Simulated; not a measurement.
Base molecule (SMILES): [Cl][Cd][Cl]. Structures are relaxed separately at B3LYP-D3(BJ)/def2-TZVP. Correlated levels leave the core frozen unless marked. Open shells are spin-unrestricted. No spin-orbit coupling. Frozen are the shells of the preceding noble gas and the d and f shells that filled before the atom's block. In def2 rows, elements after Kr have scalar-relativistic effective core potentials. Basis-set limits of correlation are two-point, X^-3; Hartree-Fock from the larger set. [CCSD(T)-MP2]/basis is that difference in the basis named. Vertical energies are electronic, to the SCF solution reached for that spin. For linear members the cation may be one component of a degenerate state.

Levels, all with the program: PBE/def2-TZVPD, and a column headed coupled cluster (CCSD(T) or an MP2 limit with a CCSD(T) correction), which has limits of its own: vertical ionisation energy to the doublet at RI-MP2/CBS(def2-TZVPPD,def2-QZVPPD)+[CCSD(T)-MP2]/def2-TZVPPD.

| property of the base | coupled cluster | PBE |
|---|---|---|
| vertical ionisation energy to the doublet (eV) | 11.63 | 10.60 |

One change at a time; values at coupled cluster, with the shift from the base at coupled cluster and at PBE:
- every Cl replaced by F, giving [F][Cd][F]: vertical ionisation energy to the doublet 13.45 eV (+1.82; PBE +1.53).
- every Cl replaced by Br, giving [Br][Cd][Br]: vertical ionisation energy to the doublet 10.90 eV (-0.73; PBE -0.65).
